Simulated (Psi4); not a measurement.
ClTl (SMILES [Cl][Tl]), singlet, geometry from GFN2-xTB (such geometries of metal compounds can be far from the true shape) (core potentials on Tl), with bond 2-1 at 1.5 times its length.

Input for Psi4:
```
memory 2 GB

molecule mol {
0 1
Tl   -0.000000   -0.000000   -0.449804
Cl    0.000000    0.000000    3.439681
}

set {
  basis def2-sv(p)
  reference rhf
  stability_analysis check
  scf_type pk
}

energy('scf')
print_variables()
```

### Question
What does this run give for the dipole moment, number of basis functions?

### Answer

The dipole moment is 13.92 D. The number of basis functions is 44.
